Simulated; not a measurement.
Q: The mean radii <r> (bohr) of the occupied orbitals of an atom or ion are listed with their occupations. Calculated with a radial shooting solver on a logarithmic mesh with Libxc functionals: non-relativistic Kohn-Sham, PBEsol, spin-polarised, spherical densities, point nucleus.

orbital  occ.      <r>
1s up       1  0.01739
1s down     1  0.01739
2s up       1  0.07296
2s down     1  0.07296
2p up       3  0.06156
2p down     3  0.06156
3s up       1   0.1825
3s down     1   0.1825
3p up       3   0.1734
3p down     3   0.1734
3d up       5   0.1506
3d down     5   0.1506
4s up       1   0.3942
4s down     1   0.3942
4p up       3   0.3950
4p down     3   0.3950
4d up       5   0.3945
4d down     5   0.3945
4f up       7   0.3897
4f down     7   0.3897
5s up       1   0.8397
5s down     1   0.8397
5p up       3   0.8852
5p down     3   0.8851
5d up       5    1.022
5d down     5    1.022
6s up       1    1.984
6s down     1    1.981
6p up       3    2.313
6p down     3    2.302
7s up       1    6.034

Name the element and its charge. Open shells, if any, are filled with parallel spins first.

A: Z = 87, francium, charge 0: Fr in [Rn] 7s1. The 1s radius gives Z: for a bare nucleus <r> = 1.5/Z, 0.01724 bohr for Z = 87, and screening makes it slightly larger (0.01739 here). The occupations add up to 87, and the charge is Z minus that.

Time and hardware: the run behind this took 0.33 s on one thread (processor not recorded).
